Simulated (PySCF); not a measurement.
## Broadened absorption spectrum of Cu(IH)(SiH3)

Cu(IH)(SiH3), C₃H₇CuN₂Si (singlet state).
SMILES: `[SiH3][Cu]<-[c-]1[nH]cc[nH+]1`

Level of theory: PySCF 2.14.0, density-fitted response routines, TDDFT CAM-B3LYP/def2-SVPD, vertical, gas phase, core orbitals frozen in the response. Geometry: PBE0-D3(BJ)/def2-SVP; no solvent, vibrations or thermal averaging.

Computed states:

| state | E (eV) | f |
| --- | --- | --- |
| S1 | 4.24 | 0.043 |
| S2 | 4.61 | 0.069 |
| S3 | 4.73 | 0.0015 |
| S4 | 4.96 | 0.0007 |
| S5 | 4.97 | 0.0024 |
| S6 | 4.98 | 0.0065 |
| S7 | 5.06 | 0.0001 |
| S8 | 5.22 | 0.199 |
| S9 | 5.24 | 0.023 |
| S10 | 5.42 | 0.0004 |
| S11 | 5.45 | 0.0013 |
| S12 | 5.53 | 0.030 |
| S13 | 5.70 | 0.187 |
| S14 | 5.85 | 0.0003 |
| S15 | 5.91 | 0.090 |

Broadening: Gaussians 0.3 eV wide at half height, area fixed by f = 4.319×10⁻⁹ ∫ε dν̃. The width is an assumption, not a result. The curve ends short of the highest state used, and states not computed would add to its high-energy end.

Question: What does the envelope look like, and where are its maxima?

Answer: 
```
λ (nm)  ε (L mol⁻¹ cm⁻¹)
 233.3             15936
 235.0             18526
 236.7             20014
 238.4             19996
 240.1             18486
 241.8             15871
 243.5             12725
 245.2              9603
 246.9              6899
 248.6              4803
 250.3              3337
 252.0              2432
 253.7              1994
 255.4              1941
 257.2              2232
 258.9              2772
 260.6              3498
 262.3              4315
 264.0              5110
 265.7              5768
 267.4              6193
 269.1              6332
 270.8              6181
 272.5              5791
 274.2              5248
 275.9              4657
 277.6              4116
 279.3              3700
 281.0              3450
 282.7              3372
 284.4              3435
 286.1              3589
 287.8              3772
 289.5              3925
 291.2              4000
 292.9              3966
 294.6              3813
 296.3              3550
 298.1              3176
 299.8              2767
 301.5              2335
 303.2              1911
 304.9              1519
 306.6              1172
 308.3               880
 310.0               643
 311.7               458
 313.4               318
 315.1               215
 316.8               143
 318.5                92
 320.2                58
 321.9                36
 323.6                22
 325.3                13
 327.0                 8
```

Maxima: 292 nm (4.25 eV), ε about 4000, made up of S1 (97%); 269 nm (4.61 eV), ε about 6300, made up of S2 (97%); 238 nm (5.22 eV), ε about 20000, made up of S8 (88%) (ε in L mol⁻¹ cm⁻¹; maxima over ε = 5, shares over 10%).

Question: Coming from long wavelengths, where does ε first pass 100 L mol⁻¹ cm⁻¹?

Answer: At about 318 nm (3.90 eV), 0.34 eV below S1.

Question: What would ε be at 5.22 eV, the highest of these maxima, with half the width (0.15 eV)?

Answer: About 39600 L mol⁻¹ cm⁻¹ against 20200, a factor of about 1.96; a lone state at its own centre would give exactly 2.

Question: On this curve, what absorbance would a 10⁻⁴ mol/L sample give at 248 nm over a 1 cm path?

Answer: 248 nm is 4.999 eV, where ε is about 5500 L mol⁻¹ cm⁻¹, so A = ε c l ≈ 0.55 (Beer–Lambert, with the gas-phase spectrum and the assumed width).

All these states lie below the vertical ionisation energy of 7.50 eV (ΔSCF).

Time and hardware: the TDDFT CAM-B3LYP/def2-SVPD run behind this (14 atoms in its input) took 3.8 min of wall time on one thread of Intel Xeon at 2.5 GHz, with a peak memory of 1.3 GiB. The host was shared with other jobs.
